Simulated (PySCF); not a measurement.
The same groups moved round the core (azulene boryl). All species are isolated molecules in the gas phase. One relaxed conformer stands for each flexible species; it need not be the lowest. Strings in code marks are SMILES.

The T1 excitation (TDA) from two functionals at the same geometries (PBE0-D3(BJ)/def2-SVP), both in PySCF: PBE-D3(BJ)/def2-TZVP and ωB97X-D3(BJ)/def2-TZVP. Excitations are Tamm–Dancoff values on a coarser integration grid. The basis has no diffuse functions, so Rydberg states are missing or too high.

| species | PBE-D3(BJ)/def2-TZVP (eV) | ωB97X-D3(BJ)/def2-TZVP (eV) |
|---|---|---|
| `Bc1cc2-c(ccccc2)c1` | 1.48 | 1.70 |
| `Bc1ccc2cccc-2cc1` | 1.36 | 1.62 |
| `Bc1ccc2cccccc1-2` | 2.12 | 2.35 |
| `Bc1cccc2cccc-2c1` | 1.90 | 2.12 |

Over these rows, drawn at random from the members with no instability flagged (it was tested for open shells, ions and some series alone), PBE minus ωB97X-D3(BJ): mean -0.23 eV, from -0.26 eV to -0.21 eV.
